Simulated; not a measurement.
Species: [Co(OH)2] (charge 0, multiplicity 4).

Q: Give a relaxed geometry from r2SCAN-D4/def2-SVP.

A: This is not unique; one that fits is the end point of this relaxation (other conformers can exist).
Cartesian coordinates (Å) in one orientation:
```xyz
5

Co    -0.135     0.104    -0.296
O     -1.402    -1.053    -0.129
H     -2.286    -1.141     0.233
O      1.134     1.260    -0.458
H      2.014     1.352    -0.829
```
